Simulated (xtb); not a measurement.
HNP, charge +1, triplet, geometry from GFN2-xTB of the parent state (a higher spin typed on purpose: for a closed-shell molecule this is an excited state); GFN2-xTB (xtb).

Here is a job for xtb.
```
$ xtb mol.xyz --gfn 2 --chrg 1 --uhf 2 --json

# file mol.xyz
3

N     -0.00000000    -0.00000000    -1.07058933
P      0.00000000     0.00000000     0.38043653
H      0.00000000     0.00000000     1.78757733
```

What the program printed (banner, timings and long lists left out):

```
   ID    Z sym.   atoms
    1    7 N      1
    2   15 P      2
    3    1 H      3

           -------------------------------------------------
          |                Calculation Setup                |
           -------------------------------------------------

           -------------------------------------------------
          |                 G F N 2 - x T B                 |
           -------------------------------------------------

          ...................................................
          :                      SETUP                      :
          :.................................................:
          :  # basis functions                  15          :
          :  # atomic orbitals                  14          :
          :  # shells                            6          :
          :  # electrons                        10          :
          :  max. iterations                   250          :
          :  Hamiltonian                  GFN2-xTB          :
          :  restarted?                      false          :
          :  GBSA solvation                  false          :
          :  PC potential                    false          :
          :  electronic temp.          300.0000000     K    :
          :  accuracy                    1.0000000          :
          :  -> integral cutoff          0.2500000E+02      :
          :  -> integral neglect         0.1000000E-07      :
          :  -> SCF convergence          0.1000000E-05 Eh   :
          :  -> wf. convergence          0.1000000E-03 e    :
          :  Broyden damping             0.4000000          :
          :  net charge                          1          :
          :  unpaired electrons                  2          :
          ...................................................

 iter      E             dE          RMSdq      gap      omega  full diag
   1     -5.2133602 -0.521336E+01  0.249E+01    0.00       0.0  T
   2     -5.2728264 -0.594662E-01  0.110E+01    0.00       1.0  T
   3     -5.2721688  0.657542E-03  0.920E+00    0.00       1.0  T
   4     -5.2887831 -0.166143E-01  0.399E+00    0.00       1.0  T
   5     -5.2884152  0.367882E-03  0.427E+00    0.00       1.0  T
   6     -5.2753424  0.130729E-01  0.506E+00    0.00       1.0  T
   7     -5.2906047 -0.152624E-01  0.240E+00    0.00       1.0  T
   8     -5.2938029 -0.319817E-02  0.272E-01    0.00       1.0  T
   9     -5.2906080  0.319493E-02  0.224E+00    0.00       1.0  T
  10     -5.2935703 -0.296229E-02  0.685E-01    0.00       1.0  T
  11     -5.2938490 -0.278734E-03  0.321E-02    0.00       1.8  T
  12     -5.2938476  0.136716E-05  0.627E-02    0.00       1.0  T
  13     -5.2938498 -0.212384E-05  0.144E-02    0.00       4.0  T
  14     -5.2938499 -0.114972E-06  0.543E-03    0.00      10.6  T
  15     -5.2938499 -0.186323E-07  0.102E-03    0.00      56.8  T
  16     -5.2938499 -0.436517E-09  0.699E-04    0.00      82.5  T
  17     -5.2938499 -0.308326E-09  0.910E-05    0.00     634.7  T

   *** convergence criteria satisfied after 17 iterations ***

 transition dipole moment (au) for excitation:           5           6
     X       Y       Z
  -0.0000   0.0000  -0.0000  total (au/Debye):    0.000   0.000
 dE (eV)             :    4.751
 oscillator strength :  0.53340E-13

         :::::::::::::::::::::::::::::::::::::::::::::::::::::
         ::                     SUMMARY                     ::
         :::::::::::::::::::::::::::::::::::::::::::::::::::::
         :: total energy              -5.216345004325 Eh    ::
         :: gradient norm              0.201772318226 Eh/a0 ::
         :: HOMO-LUMO gap              0.000000004979 eV    ::
         ::.................................................::
         :: SCC energy                -5.293849911797 Eh    ::
         :: -> isotropic ES            0.152783274520 Eh    ::
         :: -> anisotropic ES         -0.055134023910 Eh    ::
         :: -> anisotropic XC          0.007688813316 Eh    ::
         :: -> dispersion             -0.000585735042 Eh    ::
         :: repulsion energy           0.077504907472 Eh    ::
         :: add. restraining           0.000000000000 Eh    ::
         :: total charge               1.000000000000 e     ::
         :::::::::::::::::::::::::::::::::::::::::::::::::::::

           -------------------------------------------------
          |                Property Printout                |
           -------------------------------------------------

    * Orbital Energies and Occupations

         #    Occupation            Energy/Eh            Energy/eV
      -------------------------------------------------------------
         1        2.0000           -0.9524817             -25.9183
         2        2.0000           -0.8420186             -22.9125
         3        1.6860           -0.7234787             -19.6869
         4        1.6570           -0.7233539             -19.6835
         5        1.6570           -0.7233539             -19.6835
         6        0.5000           -0.5487553             -14.9324 (HOMO)
         7        0.5000           -0.5487553             -14.9324 (LUMO)
         8                         -0.4899353             -13.3318
         9                         -0.2298682              -6.2550
        10                         -0.2298682              -6.2550
        11                         -0.1114494              -3.0327
        12                         -0.1114494              -3.0327
        13                          0.2239570               6.0942
        14                          1.2774010              34.7598
      -------------------------------------------------------------
                  HL-Gap            0.0000000 Eh            0.0000 eV
             Fermi-level           -0.6357459 Eh          -17.2995 eV

     #   Z          covCN         q      C6AA      α(0)
     1   7 N        0.861     0.193    18.247     6.201
     2  15 P        1.837     0.360   162.647    24.092
     3   1 H        0.976     0.447     0.398     0.986

 Mol. C6AA /au·bohr⁶  :        307.815089
 Mol. C8AA /au·bohr⁸  :      13597.058668
 Mol. α(0) /au        :         31.279112

Wiberg/Mayer (AO) data.
largest (>0.10) Wiberg bond orders for each atom

 ---------------------------------------------------------------------------
     #   Z sym  total        # sym  WBO       # sym  WBO       # sym  WBO
 ---------------------------------------------------------------------------
     1   7 N    2.101 --     2 P    2.007
     2  15 P    2.680 --     1 N    2.007     3 H    0.673
     3   1 H    0.767 --     2 P    0.673
 ---------------------------------------------------------------------------

Topologies differ in total number of bonds
Writing topology from bond orders to xtbtopo.mol

molecular dipole:
                 x           y           z       tot (Debye)
 q only:        0.000       0.000       1.380
   full:        0.000       0.000       1.627       4.135
molecular quadrupole (traceless):
                xx          xy          yy          xz          yz          zz
 q only:       -3.039       0.000      -3.039       0.000       0.000       6.077
  q+dip:       -3.770       0.000      -3.770      -0.000      -0.000       7.539
   full:       -1.978       0.000      -1.978      -0.000      -0.000       3.955

           -------------------------------------------------
          | TOTAL ENERGY               -5.216345004325 Eh   |
          | GRADIENT NORM               0.201772318226 Eh/α |
          | HOMO-LUMO GAP               0.000000004979 eV   |
           -------------------------------------------------

normal termination of xtb
```
